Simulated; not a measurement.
The numbers below are computed, except where a source is named.
Problem. Ra4+, 84 electrons, occupied as [Hg] 6p4. Code: a radial shooting solver on a logarithmic mesh with Libxc functionals. Model: Dirac Kohn-Sham, BLYP, spin-unpolarised, spherical densities, finite nucleus; open shells fill j = l - 1/2 first; Fermi nuclear charge, rms radius 5.7211 fm. Some entries of the table are withheld. Estimate them.

orbital,occ.,eigenvalue (hartree),<r^2> (bohr^2),r(max) (bohr)
1s1/2,2,-3819.953,0.0002965,0.008784
2s1/2,2,-702.4800,(1),0.05190
2p1/2,2,-676.9772,0.003055,0.03743
2p3/2,4,-563.9447,0.004226,0.04585
3s1/2,2,-175.2327,0.02844,0.1462
3p1/2,2,-163.5354,0.02565,0.1356
3p3/2,4,-137.8076,0.03185,0.1525
3d3/2,4,-118.7767,0.02404,0.1177
3d5/2,6,-113.4403,0.02570,0.1222
4s1/2,2,-43.98840,0.1336,0.3265
4p1/2,2,-38.77139,0.1340,0.3229
4p3/2,4,-32.22030,0.1628,0.3561
4d3/2,4,-23.76947,0.1647,0.3449
4d5/2,6,-22.55238,0.1742,0.3547
4f5/2,6,-11.48927,0.1748,0.3058
4f7/2,8,-11.18664,0.1798,0.3102
5s1/2,2,-10.20346,0.5994,0.6896
5p1/2,2,-8.25825,0.6617,0.7137
5p3/2,4,-6.81640,0.8084,0.7863
5d3/2,4,-3.98261,1.082,0.8670
5d5/2,6,-3.77675,1.150,0.8921
6s1/2,2,-2.54370,2.951,(2)
6p1/2,2,-1.99630,3.663,1.647
6p3/2,2,-1.75097,4.478,1.827
5f5/2,0,-1.07951,3.584,1.309
5f7/2,0,-1.06305,3.713,1.336
7s1/2,0,-1.01291,12.43,3.229

Solution. 
(1) 2s1/2 <r^2> (bohr^2): 0.004399
(2) 6s1/2 r(max) (bohr): 1.501

Cost: the calculation behind this took 0.17 s of wall time on one thread (processor not recorded).
